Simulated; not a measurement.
The numbers below are computed, except where a source is named.
Fl, configuration [Rn] 5f14 6d9.75 7s2 7p2.25 (fractional occupations, a model configuration). Level of theory: scalar-relativistic Kohn-Sham, exchange-only LDA, spin-polarised, spherical densities, point nucleus; open shells are filled with parallel spins first (spin-orbit coupling, left out, can overturn this in heavy ions) (a radial shooting solver on a logarithmic mesh with Libxc functionals).

Radial electron density D(r) = 4 pi r^2 rho(r):

| r (bohr) | D(r) (e/bohr) | spin D(r) |
|---|---|---|
| 0.001371 | 104.4 | -0.000302 |
| 0.001903 | 131.8 | -0.000327 |
| 0.002642 | 158.4 | -0.000276 |
| 0.003638 | 177.6 | -0.0000618 |
| 0.005051 | 183.6 | 0.000485 |
| 0.007011 | 172.7 | 0.00160 |
| 0.009656 | 154.9 | 0.00346 |
| 0.0134 | 153.2 | 0.00611 |
| 0.01861 | 187.8 | 0.00849 |
| 0.02562 | 233.2 | 0.00836 |
| 0.03557 | 231.4 | 0.00528 |
| 0.04938 | 192.3 | 0.00710 |
| 0.068 | 211.9 | 0.0187 |
| 0.0944 | 237.5 | 0.0136 |
| 0.131 | 175.8 | -0.000319 |
| 0.1805 | 178.9 | 0.0369 |
| 0.2505 | 162.3 | 0.0110 |
| 0.3478 | 83.04 | 0.0367 |
| 0.4789 | 80.28 | 0.0620 |
| 0.6648 | 55.82 | 0.0175 |
| 0.9229 | 29.85 | 0.195 |
| 1.271 | 17.48 | 0.129 |
| 1.764 | 8.277 | 0.347 |
| 2.449 | 3.171 | 0.793 |
| 3.373 | 1.132 | 0.741 |
| 4.682 | 0.3743 | 0.349 |
| 6.5 | 0.08036 | 0.0798 |
| 8.951 | 0.008017 | 0.00801 |
| 12.43 | 0.0002518 | 0.000252 |

D(r) has 5 maxima, at r = 0.00481, 0.0298, 0.0878, 0.207, 0.475 bohr, and minima at 0.0117, 0.0535, 0.150, 0.392 bohr, inside which lie 1.77, 10.44, 30.25, 62.88 electrons.

Time and hardware: the run behind this took 0.45 s on one thread (processor not recorded).
